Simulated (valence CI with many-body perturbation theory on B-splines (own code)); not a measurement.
Values are calculated unless marked as measured or tabulated.
# Run record, No⁶²⁺

Method: relativistic CI+MBPT: four valence electrons over a frozen Dirac-Fock core [Kr], radial functions for each j: 9 s, 9 p, 10 d, 8 f, 5 g, 3 h, 1 i, with the one-electron correlation potential Σ1 (screened to all orders), the two-electron term Σ2, the three-electron term Σ3, Breit, model QED; selected single and double excitations, second order for the rest (own B-spline code, finite nucleus).

Command, and the settings that its task file holds:

```sh
python run_cv.py task.json out
```

```
atom No  Z=102  mass_number=259  rms_radius_fm=5.8989
core [Kr]
valence 4d4
avg = 1
basis = L
breit = 1
cap = 40000
capref = 1200
cscale = 1
de = 0.0
dress = 1
eps = 2e-08
h = 0.27
hh = 1
l2 = 3
lcore = 6
maxit = 60
n2 = 5
natural = 1
nlev = 60
nno = [6, 6, 7, 6, 4, 3, 1]
nroot = 26
nsp = [3, 3, 3, 2, 1, 0, 0]
pt2 = 1
qed = 1
rpa = 1
s1 = 1
s2 = 1
s3 = 1
screen = 1
tol = 2e-05
```

Roughly how long does this run take on one core of Intel(R) Xeon(R) 6975P-C (Granite Rapids), and how much memory?

94 s on 1 thread of Intel(R) Xeon(R) 6975P-C (Granite Rapids), with other jobs on the host, peak memory 1.1 GiB.

Log. The first blocks belong to the next ion, which gives the ionisation energy. Fields: 2J, parity (1 odd), roots, reference size, generating configurations, candidates as configurations/state functions, variational space P, stored matrix elements, Davidson steps; e2 is the range of second-order energies in hartree. The first line gives the box (bohr), its intervals, the orbitals and the steps of their self-consistent field. Window is the range of levels sought, series limit the energy at which the first omitted orbital would enter, core excitation an estimate of the first excitation out of the core, left out the lowest levels not solved, and shifts from estimates the range by which levels moved from their first estimate, all in cm⁻¹.

```
rmax 2.4 intervals 56 orbitals 81 references ['4d4', '4d3 4f', '4d2 4f2', '4d3 5s', '4d 4f3'] scf 3 t 1.0
2J=3 par=0 roots 2 ref 38 generators 3 cand 3050/7524 P 1215/3055 nnz 2.7e+06 it 4
2J=3 par=0 roots 2 ref 38 generators 5 cand 4790/12350 P 1734/4450 nnz 5.2e+06 it 4
   second order: generators 10 cand 7026/17624 e2 -0.00002 -0.00001
reference levels 697, estimated 31, window 1752708 1/cm; series limit 21179464, core excitation 2190885
2J=0 par=0 roots 3 ref 26 generators 7 cand 15001/36644 P 2446/4873 nnz 4.5e+06 it 5
2J=0 par=0 roots 3 ref 26 generators 8 cand 12568/31797 P 3439/7235 nnz 7.7e+06 it 5
   second order: generators 9 cand 11575/29435 e2 -0.00005 -0.00001
2J=2 par=0 roots 3 ref 44 generators 5 cand 14002/96462 P 1481/7997 nnz 1.5e+07 it 5
2J=2 par=0 roots 3 ref 44 generators 10 cand 14065/94825 P 3130/16315 nnz 5.5e+07 it 5
   second order: generators 10 cand 12416/86507 e2 -0.00006 -0.00003
2J=8 par=0 roots 5 ref 85 generators 5 cand 12600/163374 P 958/7996 nnz 1.6e+07 it 5
2J=8 par=0 roots 5 ref 85 generators 11 cand 14775/182930 P 2962/24394 nnz 1.3e+08 it 5
   second order: generators 13 cand 12771/166532 e2 -0.00014 -0.00007
2J=4 par=0 roots 6 ref 78 generators 7 cand 14208/145179 P 1080/7999 nnz 1.5e+07 it 5
2J=4 par=0 roots 6 ref 78 generators 11 cand 14701/146818 P 3430/24657 nnz 1.2e+08 it 9
   second order: generators 12 cand 12351/130160 e2 -0.00010 -0.00004
2J=6 par=0 roots 4 ref 77 generators 4 cand 12653/157788 P 953/8000 nnz 1.6e+07 it 5
2J=6 par=0 roots 4 ref 77 generators 10 cand 14794/175723 P 2877/24170 nnz 1.2e+08 it 5
   second order: generators 11 cand 12870/159553 e2 -0.00011 -0.00007
2J=10 par=0 roots 2 ref 63 generators 2 cand 4614/32892 P 940/7995 nnz 1.7e+07 it 5
2J=10 par=0 roots 2 ref 63 generators 6 cand 14530/169144 P 2662/21907 nnz 1.1e+08 it 5
   second order: generators 8 cand 12808/155232 e2 -0.00007 -0.00007
2J=12 par=0 roots 2 ref 54 generators 2 cand 4222/26338 P 1201/7996 nnz 1.7e+07 it 5
2J=12 par=0 roots 2 ref 54 generators 6 cand 13733/142716 P 2808/18600 nnz 7.8e+07 it 5
   second order: generators 8 cand 12126/132112 e2 -0.00006 -0.00005
left out: unestimated 3202767, estimated 2448055, shifts from estimates -276 to 0
operators 2.8
```

The Davidson iterations converged.

The last digits are not significant, and no measured levels were compared; by estimate large intervals hold to a few tenths of a per cent, small ones and those within an open d or f shell to about a per cent. The list stops below the first excitations out of the core. Only levels of the ground parity were solved; by the run's estimate the other parity begins above the list, which can be wrong where configurations are misplaced.

```
Valence energy                            : -642.1897 hartree
Ionisation energy                         : 4235.7 eV (NIST: 4234 ± 15 eV (theoretical))
Reference configurations for the orbitals : 4d4, 4d3 4f, 4d2 4f2, 4d3 5s, 4d 4f3
Radial orbitals                           : 81
Box radius                                : 2.37 bohr
Largest variational space                 : 24657
Lowest levels                             : (4d3/2^4) J=0 0.00, (4d3/2^3 4d5/2) J=1 93.18, (4d3/2^3 4d5/2) J=4 100.92, (4d3/2^3 4d5/2) J=2 103.26, (4d3/2^3 4d5/2) J=3 104.98, (4d3/2^2 4d5/2^2) J=2 [a] 191.34, (4d3/2^2 4d5/2^2) J=0 191.83, (4d3/2^2 4d5/2^2) J=4 [a] 194.02, (4d3/2^2 4d5/2^2) J=3 [a] 194.94, (4d3/2^2 4d5/2^2) J=5 197.34, (4d3/2^2 4d5/2^2) J=6 199.52, (4d3/2^2 4d5/2^2) J=1 200.64, (4d3/2^2 4d5/2^2) J=3 [b] 201.90, (4d3/2^2 4d5/2^2) J=4 [b] 203.00 eV
```

Levels are named by their leading jj configuration (3d3/2^4 stands for four electrons in 3d with j = 3/2), which in mixed levels can hold well under half, so a name can repeat and another be missing. Letters in brackets count levels of one name in rising energy.
